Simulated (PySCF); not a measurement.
PySCF job for F₆P, SMILES F[P-](F)(F)(F)(F)F, charge -1, PBE/def2-SVPD. Geometry: TPSSh-D3(BJ)/def2-SVPD.

```python
import numpy as np
from pyscf import gto, scf, dft, lo
from pyscf.data import radii
from pyscf.prop.polarizability import rks as pol

mol = gto.M(
    atom='''
    F     0.00000000   -1.65003979    0.00000000
    P     0.00000000    0.00000000    0.00000000
    F     1.65003979    0.00000000    0.00000000
    F    -1.65003979    0.00000000    0.00000000
    F     0.00000000    0.00000000    1.65003979
    F     0.00000000    1.65003979    0.00000000
    F     0.00000000    0.00000000   -1.65003979
    ''',
    basis='def2-SVPD',
    charge=-1,
    spin=0,
    symmetry=True,
    max_memory=1600,
    verbose=4,
)
mf = dft.RKS(mol, xc='pbe').density_fit(auxbasis='def2-universal-jkfit')
mf.grids.level = 3
mf.conv_tol = 1e-10
mf.max_cycle = 100
mf.kernel()
mf.analyze()

dm = mf.make_rdm1()
dma, dmb = (dm[0], dm[1]) if dm.ndim == 3 else (dm / 2, dm / 2)
S, Zs, sl = mol.intor('int1e_ovlp'), mol.atom_charges(), mol.aoslice_by_atom()[:, 2:]
def atom_sum(d, blocks=sl):
    return np.array([d[p0:p1].sum() for p0, p1 in blocks])
pop = {'Mulliken': (atom_sum(np.diag(dma @ S)), atom_sum(np.diag(dmb @ S)))}
for name, c in (('lowdin', lo.orth_ao(mol, 'lowdin', pre_orth_ao=None)), ('meta_lowdin', lo.orth_ao(mol, 'meta_lowdin'))):
    c = S @ c
    pop[name] = (atom_sum(np.diag(c.T @ dma @ c)), atom_sum(np.diag(c.T @ dmb @ c)))
orbo = mf.mo_coeff[:, mf.mo_occ > 0]
c = S @ lo.vec_lowdin(lo.iao.iao(mol, orbo), S)
ref = lo.iao.reference_mol(mol).aoslice_by_atom()[:, 2:]
pop['IAO'] = (atom_sum(np.diag(c.T @ dma @ c), ref), atom_sum(np.diag(c.T @ dmb @ c), ref))
for name, (a, b) in pop.items():
    print(name, 'charges', (Zs - a - b).round(4), 'spin', (a - b).round(4))
PS, RS = (dma + dmb) @ S, (dma - dmb) @ S
mayer = np.array([[(PS[a:b, c:d] * PS[c:d, a:b].T + RS[a:b, c:d] * RS[c:d, a:b].T).sum() for c, d in sl] for a, b in sl])
c = S @ lo.orth_ao(mol, 'lowdin', pre_orth_ao=None)
wa, wb = c.T @ dma @ c, c.T @ dmb @ c
wiberg = np.array([[2 * (wa[a:b, e:f]**2 + wb[a:b, e:f]**2).sum() for e, f in sl] for a, b in sl])
for i in range(mol.natm):
    for j in range(i):
        if max(mayer[i, j], wiberg[i, j]) > 0.1:
            print(f'bond order {mol.atom_symbol(j)}{j + 1}-{mol.atom_symbol(i)}{i + 1}: Mayer {mayer[i, j]:.3f}, Wiberg (Lowdin) {wiberg[i, j]:.3f}')
# multipoles about the centre of nuclear charge
Zn = np.array([gto.charge(mol.atom_pure_symbol(i)) for i in range(mol.natm)])
O = Zn @ mol.atom_coords() / Zn.sum()
R = mol.atom_coords() - O
with mol.with_common_orig(O):
    r, rr = mol.intor('int1e_r'), mol.intor('int1e_rr').reshape(3, 3, mol.nao, mol.nao)
dip = (Zs @ R - np.einsum('xij,ij->x', r, dma + dmb)) * 2.541746473
q2 = np.einsum('a,ax,ay->xy', Zs, R, R) - np.einsum('xyij,ij->xy', rr, dma + dmb)
quad = (1.5 * q2 - 0.5 * np.trace(q2) * np.eye(3)) * 1.3450342
print('dipole / D', dip.round(4), 'traceless quadrupole (Buckingham) / D A', quad.round(4))
# charges fitted to the electrostatic potential on shells of 1.4 to 2.0 van der Waals radii
rv = radii.VDW[Zn]
leb = dft.LebedevGrid.MakeAngularGrid(50)[:, :3]
pts = np.vstack([p for s in (1.4, 1.6, 1.8, 2.0) for i in range(mol.natm) for p in [mol.atom_coord(i) + s * rv[i] * leb]
                 for p in [p[(np.linalg.norm(p[:, None] - mol.atom_coords(), axis=2) >= s * rv - 1e-6).all(1)]]])
A = 1 / np.linalg.norm(pts[:, None] - mol.atom_coords(), axis=2)
V = A @ Zs - np.hstack([np.einsum('gij,ij->g', mol.intor('int1e_grids', grids=p), dma + dmb) for p in np.array_split(pts, 40)])
n = mol.natm
esp = np.linalg.solve(np.block([[A.T @ A, np.ones((n, 1))], [np.ones((1, n)), np.zeros((1, 1))]]), np.r_[A.T @ V, mol.charge])[:n]
print('ESP charges', esp.round(4))
p = pol.Polarizability(mf)
p.max_cycle_cphf = 60
try:
    alpha = p.polarizability()
except RuntimeError as err:
    print('polarisability failed:', err)
```

It prints:

```
PySCF version 2.14.0

[INPUT] verbose = 4
[INPUT] num. atoms = 7
[INPUT] num. electrons = 70
[INPUT] charge = -1
[INPUT] spin (= nelec alpha-beta = 2S) = 0
[INPUT] symmetry True subgroup None
[INPUT] Mole.unit = angstrom
[INPUT] Symbol           X                Y                Z      unit          X                Y                Z       unit  Magmom
[INPUT]  1 F      0.000000000000  -1.650039790000   0.000000000000 AA    0.000000000000  -3.118123297735   0.000000000000 Bohr   0.0
[INPUT]  2 P      0.000000000000   0.000000000000   0.000000000000 AA    0.000000000000   0.000000000000   0.000000000000 Bohr   0.0
[INPUT]  3 F      1.650039790000   0.000000000000   0.000000000000 AA    3.118123297735   0.000000000000   0.000000000000 Bohr   0.0
[INPUT]  4 F     -1.650039790000   0.000000000000   0.000000000000 AA   -3.118123297735   0.000000000000   0.000000000000 Bohr   0.0
[INPUT]  5 F      0.000000000000   0.000000000000   1.650039790000 AA    0.000000000000   0.000000000000   3.118123297735 Bohr   0.0
[INPUT]  6 F      0.000000000000   1.650039790000   0.000000000000 AA    0.000000000000   3.118123297735   0.000000000000 Bohr   0.0
[INPUT]  7 F      0.000000000000   0.000000000000  -1.650039790000 AA    0.000000000000   0.000000000000  -3.118123297735 Bohr   0.0

nuclear repulsion = 519.160930066268
point group symmetry = Oh, use subgroup D2h
symmetry origin: [0. 0. 0.]
symmetry axis x: [1. 0. 0.]
symmetry axis y: [-0.  1. -0.]
symmetry axis z: [-0. -0.  1.]
num. orbitals of irrep Ag = 42
num. orbitals of irrep B1g = 14
num. orbitals of irrep B2g = 14
num. orbitals of irrep B3g = 14
num. orbitals of irrep Au = 6
num. orbitals of irrep B1u = 24
num. orbitals of irrep B2u = 24
num. orbitals of irrep B3u = 24
number of shells = 64
number of NR pGTOs = 240
number of NR cGTOs = 162
basis = def2-SVPD
ecp = {}


[settings echo left out]
init E= -940.126464395362
HOMO (B3g) = -0.42402778776261  LUMO (Ag) = -0.0422338978464829  gap/eV = 10.38914
[...]
MO #98 (Ag #26), energy= 1.17569153102924 occ= 0
MO #99 (Ag #27), energy= 1.17569153103454 occ= 0
MO #100 (B1u #16), energy= 1.20611225084103 occ= 0
MO #101 (B2u #16), energy= 1.2061122508415 occ= 0
MO #102 (B3u #16), energy= 1.20611225084159 occ= 0
MO #103 (B1g #9), energy= 1.23613769174389 occ= 0
MO #104 (B2g #9), energy= 1.23613769174328 occ= 0
MO #105 (B3g #9), energy= 1.23613769174348 occ= 0
MO #106 (Ag #28), energy= 1.32920439710626 occ= 0
MO #107 (Ag #29), energy= 1.32920439713119 occ= 0
MO #108 (Ag #30), energy= 1.33236029843947 occ= 0
MO #109 (B1u #17), energy= 1.63999978843952 occ= 0
MO #110 (B2u #17), energy= 1.63999978843969 occ= 0
MO #111 (B3u #17), energy= 1.63999978843972 occ= 0
MO #112 (B1u #18), energy= 1.80129326317608 occ= 0
MO #113 (B2u #18), energy= 1.80129326317562 occ= 0
MO #114 (B3u #18), energy= 1.8012932631763 occ= 0
MO #115 (B1g #10), energy= 1.89026124786457 occ= 0
MO #116 (B2g #10), energy= 1.89026124786496 occ= 0
MO #117 (B3g #10), energy= 1.89026124786525 occ= 0
MO #118 (B1g #11), energy= 1.91642190004762 occ= 0
MO #119 (B2g #11), energy= 1.91642190004777 occ= 0
MO #120 (B3g #11), energy= 1.91642190004784 occ= 0
MO #121 (Ag #31), energy= 1.9230001494786 occ= 0
MO #122 (B1u #19), energy= 2.18192384768742 occ= 0
MO #123 (B2u #19), energy= 2.18192384768688 occ= 0
MO #124 (B3u #19), energy= 2.18192384768708 occ= 0
MO #125 (Ag #32), energy= 2.22125750962053 occ= 0
MO #126 (Ag #33), energy= 2.22125750962091 occ= 0
MO #127 (Ag #34), energy= 2.31540469658925 occ= 0
MO #128 (Ag #35), energy= 2.31540469660644 occ= 0
MO #129 (B1u #20), energy= 2.49762634763327 occ= 0
MO #130 (B2u #20), energy= 2.497626347632 occ= 0
MO #131 (B3u #20), energy= 2.49762634763575 occ= 0
MO #132 (Ag #36), energy= 2.74864293626187 occ= 0
MO #133 (Au #4), energy= 3.38061043439658 occ= 0
MO #134 (B1u #21), energy= 3.40909281807922 occ= 0
MO #135 (B2u #21), energy= 3.40909281807919 occ= 0
MO #136 (B3u #21), energy= 3.40909281807939 occ= 0
MO #137 (B1g #12), energy= 3.42077162102901 occ= 0
MO #138 (B2g #12), energy= 3.4207716210287 occ= 0
MO #139 (B3g #12), energy= 3.42077162102874 occ= 0
MO #140 (B1u #22), energy= 3.43313579226669 occ= 0
MO #141 (B2u #22), energy= 3.43313579226713 occ= 0
MO #142 (B3u #22), energy= 3.43313579226703 occ= 0
MO #143 (B1g #13), energy= 3.43408297556413 occ= 0
MO #144 (B2g #13), energy= 3.43408297556479 occ= 0
MO #145 (B3g #13), energy= 3.43408297556475 occ= 0
MO #146 (Au #5), energy= 3.45586587600903 occ= 0
MO #147 (Au #6), energy= 3.45586587600945 occ= 0
MO #148 (Ag #37), energy= 3.47577220281297 occ= 0
MO #149 (Ag #38), energy= 3.50902434919217 occ= 0
MO #150 (Ag #39), energy= 3.50902434919335 occ= 0
MO #151 (B1u #23), energy= 3.53577691015301 occ= 0
MO #152 (B2u #23), energy= 3.53577691015282 occ= 0
MO #153 (B3u #23), energy= 3.53577691015281 occ= 0
MO #154 (Ag #40), energy= 3.62044324453162 occ= 0
MO #155 (B1g #14), energy= 3.62069745847367 occ= 0
MO #156 (B2g #14), energy= 3.62069745847338 occ= 0
MO #157 (B3g #14), energy= 3.62069745847347 occ= 0
MO #158 (B1u #24), energy= 3.62803706888825 occ= 0
MO #159 (B2u #24), energy= 3.62803706888771 occ= 0
MO #160 (B3u #24), energy= 3.62803706888809 occ= 0
MO #161 (Ag #41), energy= 3.98041459860758 occ= 0
MO #162 (Ag #42), energy= 3.98041459860812 occ= 0
 ** Mulliken pop on meta-lowdin orthogonal AOs  **
 ** Mulliken pop  **
pop of  0 F 1s            1.99995
pop of  0 F 2s            1.87420
pop of  0 F 3s            0.00638
pop of  0 F 4s            0.00163
pop of  0 F 2px           1.95458
pop of  0 F 2py           1.68070
pop of  0 F 2pz           1.95458
pop of  0 F 3px           0.00403
pop of  0 F 3py           0.00081
pop of  0 F 3pz           0.00403
pop of  0 F 4px           0.00066
pop of  0 F 4py           0.00105
pop of  0 F 4pz           0.00066
pop of  0 F 3dxy          0.00175
pop of  0 F 3dyz          0.00175
pop of  0 F 3dz^2         0.00125
pop of  0 F 3dxz          0.00014
pop of  0 F 3dx2-y2       0.00319
pop of  0 F 4dxy          0.00126
pop of  0 F 4dyz          0.00126
pop of  0 F 4dz^2         0.00108
pop of  0 F 4dxz          0.00046
pop of  0 F 4dx2-y2       0.00206
pop of  1 P 1s            1.99983
pop of  1 P 2s            1.98170
pop of  1 P 3s            0.92034
pop of  1 P 4s            0.01758
pop of  1 P 5s            0.00170
pop of  1 P 2px           1.99980
pop of  1 P 2py           1.99980
pop of  1 P 2pz           1.99980
pop of  1 P 3px           0.63208
pop of  1 P 3py           0.63208
pop of  1 P 3pz           0.63208
pop of  1 P 4px           0.01858
pop of  1 P 4py           0.01858
pop of  1 P 4pz           0.01858
pop of  1 P 3dxy          0.02096
pop of  1 P 3dyz          0.02096
pop of  1 P 3dz^2         0.02417
pop of  1 P 3dxz          0.02096
pop of  1 P 3dx2-y2       0.02417
pop of  1 P 4dxy          0.00317
pop of  1 P 4dyz          0.00317
pop of  1 P 4dz^2         0.01100
pop of  1 P 4dxz          0.00317
pop of  1 P 4dx2-y2       0.01100
pop of  2 F 1s            1.99995
pop of  2 F 2s            1.87420
pop of  2 F 3s            0.00638
pop of  2 F 4s            0.00163
pop of  2 F 2px           1.68070
pop of  2 F 2py           1.95458
pop of  2 F 2pz           1.95458
pop of  2 F 3px           0.00081
pop of  2 F 3py           0.00403
pop of  2 F 3pz           0.00403
pop of  2 F 4px           0.00105
pop of  2 F 4py           0.00066
pop of  2 F 4pz           0.00066
pop of  2 F 3dxy          0.00175
pop of  2 F 3dyz          0.00014
pop of  2 F 3dz^2         0.00125
pop of  2 F 3dxz          0.00175
pop of  2 F 3dx2-y2       0.00319
pop of  2 F 4dxy          0.00126
pop of  2 F 4dyz          0.00046
pop of  2 F 4dz^2         0.00108
pop of  2 F 4dxz          0.00126
pop of  2 F 4dx2-y2       0.00206
pop of  3 F 1s            1.99995
pop of  3 F 2s            1.87420
pop of  3 F 3s            0.00638
pop of  3 F 4s            0.00163
pop of  3 F 2px           1.68070
pop of  3 F 2py           1.95458
pop of  3 F 2pz           1.95458
pop of  3 F 3px           0.00081
pop of  3 F 3py           0.00403
pop of  3 F 3pz           0.00403
pop of  3 F 4px           0.00105
pop of  3 F 4py           0.00066
pop of  3 F 4pz           0.00066
pop of  3 F 3dxy          0.00175
pop of  3 F 3dyz          0.00014
pop of  3 F 3dz^2         0.00125
pop of  3 F 3dxz          0.00175
pop of  3 F 3dx2-y2       0.00319
pop of  3 F 4dxy          0.00126
pop of  3 F 4dyz          0.00046
pop of  3 F 4dz^2         0.00108
pop of  3 F 4dxz          0.00126
pop of  3 F 4dx2-y2       0.00206
pop of  4 F 1s            1.99995
pop of  4 F 2s            1.87420
pop of  4 F 3s            0.00638
pop of  4 F 4s            0.00163
pop of  4 F 2px           1.95458
pop of  4 F 2py           1.95458
pop of  4 F 2pz           1.68070
pop of  4 F 3px           0.00403
pop of  4 F 3py           0.00403
pop of  4 F 3pz           0.00081
pop of  4 F 4px           0.00066
pop of  4 F 4py           0.00066
pop of  4 F 4pz           0.00105
pop of  4 F 3dxy          0.00014
pop of  4 F 3dyz          0.00175
pop of  4 F 3dz^2         0.00416
pop of  4 F 3dxz          0.00175
pop of  4 F 3dx2-y2       0.00028
pop of  4 F 4dxy          0.00046
pop of  4 F 4dyz          0.00126
pop of  4 F 4dz^2         0.00255
pop of  4 F 4dxz          0.00126
pop of  4 F 4dx2-y2       0.00059
pop of  5 F 1s            1.99995
pop of  5 F 2s            1.87420
pop of  5 F 3s            0.00638
pop of  5 F 4s            0.00163
pop of  5 F 2px           1.95458
pop of  5 F 2py           1.68070
pop of  5 F 2pz           1.95458
pop of  5 F 3px           0.00403
pop of  5 F 3py           0.00081
pop of  5 F 3pz           0.00403
pop of  5 F 4px           0.00066
pop of  5 F 4py           0.00105
pop of  5 F 4pz           0.00066
pop of  5 F 3dxy          0.00175
pop of  5 F 3dyz          0.00175
pop of  5 F 3dz^2         0.00125
pop of  5 F 3dxz          0.00014
pop of  5 F 3dx2-y2       0.00319
pop of  5 F 4dxy          0.00126
pop of  5 F 4dyz          0.00126
pop of  5 F 4dz^2         0.00108
pop of  5 F 4dxz          0.00046
pop of  5 F 4dx2-y2       0.00206
pop of  6 F 1s            1.99995
pop of  6 F 2s            1.87420
pop of  6 F 3s            0.00638
pop of  6 F 4s            0.00163
pop of  6 F 2px           1.95458
pop of  6 F 2py           1.95458
pop of  6 F 2pz           1.68070
pop of  6 F 3px           0.00403
pop of  6 F 3py           0.00403
pop of  6 F 3pz           0.00081
pop of  6 F 4px           0.00066
pop of  6 F 4py           0.00066
pop of  6 F 4pz           0.00105
pop of  6 F 3dxy          0.00014
pop of  6 F 3dyz          0.00175
pop of  6 F 3dz^2         0.00416
pop of  6 F 3dxz          0.00175
pop of  6 F 3dx2-y2       0.00028
pop of  6 F 4dxy          0.00046
pop of  6 F 4dyz          0.00126
pop of  6 F 4dz^2         0.00255
pop of  6 F 4dxz          0.00126
pop of  6 F 4dx2-y2       0.00059
 [note: PySCF takes these on meta-Lowdin orbitals]
 ** Mulliken atomic charges  **
charge of    0F =     -0.49746
charge of    1P =      1.98474
charge of    2F =     -0.49746
charge of    3F =     -0.49746
charge of    4F =     -0.49746
charge of    5F =     -0.49746
charge of    6F =     -0.49746

WARN: System has nonzero charge -1; the dipole moment is origin-dependent.
Location of origin: [0. 0. 0.]

Dipole moment(X, Y, Z, Debye):  0.00000, -0.00000, -0.00000
Mulliken charges [-0.605   2.6299 -0.605  -0.605  -0.605  -0.605  -0.605 ] spin [0. 0. 0. 0. 0. 0. 0.]
lowdin charges [-0.353   1.1179 -0.353  -0.353  -0.353  -0.353  -0.353 ] spin [0. 0. 0. 0. 0. 0. 0.]
meta_lowdin charges [-0.4975  1.9847 -0.4975 -0.4975 -0.4975 -0.4975 -0.4975] spin [0. 0. 0. 0. 0. 0. 0.]
IAO charges [-0.5274  2.1645 -0.5274 -0.5274 -0.5274 -0.5274 -0.5274] spin [0. 0. 0. 0. 0. 0. 0.]
bond order F1-P2: Mayer 0.599, Wiberg (Lowdin) 1.131
bond order F1-F3: Mayer -0.077, Wiberg (Lowdin) 0.277
bond order P2-F3: Mayer 0.599, Wiberg (Lowdin) 1.131
bond order F1-F4: Mayer -0.077, Wiberg (Lowdin) 0.277
bond order P2-F4: Mayer 0.599, Wiberg (Lowdin) 1.131
bond order F1-F5: Mayer -0.077, Wiberg (Lowdin) 0.277
bond order P2-F5: Mayer 0.599, Wiberg (Lowdin) 1.131
bond order F3-F5: Mayer -0.077, Wiberg (Lowdin) 0.277
bond order F4-F5: Mayer -0.077, Wiberg (Lowdin) 0.277
bond order P2-F6: Mayer 0.599, Wiberg (Lowdin) 1.131
bond order F3-F6: Mayer -0.077, Wiberg (Lowdin) 0.277
bond order F4-F6: Mayer -0.077, Wiberg (Lowdin) 0.277
bond order F5-F6: Mayer -0.077, Wiberg (Lowdin) 0.277
bond order F1-F7: Mayer -0.077, Wiberg (Lowdin) 0.277
bond order P2-F7: Mayer 0.599, Wiberg (Lowdin) 1.131
bond order F3-F7: Mayer -0.077, Wiberg (Lowdin) 0.277
bond order F4-F7: Mayer -0.077, Wiberg (Lowdin) 0.277
bond order F6-F7: Mayer -0.077, Wiberg (Lowdin) 0.277
dipole / D [ 0.  0. -0.] traceless quadrupole (Buckingham) / D A [[ 0.  0.  0.]
 [ 0.  0. -0.]
 [ 0. -0. -0.]]
ESP charges [-0.3919  1.3514 -0.3919 -0.3919 -0.3919 -0.3919 -0.3919]
Isotropic polarizability 37.620547244
Polarizability anisotropy 1.28706280177e-11
```

The calculation finished and met its thresholds.

Cost: very roughly 50 core-seconds.
